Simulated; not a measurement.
Input file:

```yaml
crystal:
  periodic: [false, false, false]
  atoms:
    - { symbol: Ge, position_ang: [0.0, 0.0, 0.0] }
    - { symbol: F, position_ang: [0.0, 0.0, 2.03] }
    - { symbol: F, position_ang: [1.5842, 0.0, -0.5594] }
    - { symbol: F, position_ang: [-0.7913, 1.3709, -0.5594] }
    - { symbol: F, position_ang: [-0.7913, -1.3709, -0.5594] }
    - { symbol: S, position_ang: [-2.4199, 0.0, 0.8041] }
    - { symbol: H, position_ang: [-3.1755, -0.8728, 0.0121] }
    - { symbol: H, position_ang: [-1.1972, 0.0, 1.926] }
basis:
  gaussian: { orbitals: def2-SVP }
hamiltonian:
  xc: blyp
  dispersion: d4
relax:
  f_tol: 0.15
  max_steps: 25
  restrain:
    - { distance: [0, 5], at: 2.25, k: 30.0 }
    - { distance: [7, 1], at: 0.92, k: 30.0 }
    - { distance: [0, 1], at: 2.88, k: 30.0 }
    - { distance: [7, 5], at: 2.6, k: 30.0 }
```

Launched with:

```bash
$ dft run input.yaml --threads 4 --pin off --max-ram 5120MiB --backend cpu --events-out ev --progress --plain --runs-dir out
```

Hardware: 4 threads of Intel(R) Xeon(R) Platinum 8375C CPU @ 2.90GHz (Ice Lake) (shared host).

Task: Roughly how long does this run take, and how much memory?

Result: 24 s, with a peak of 0.2 GiB, for 21 ionic steps.
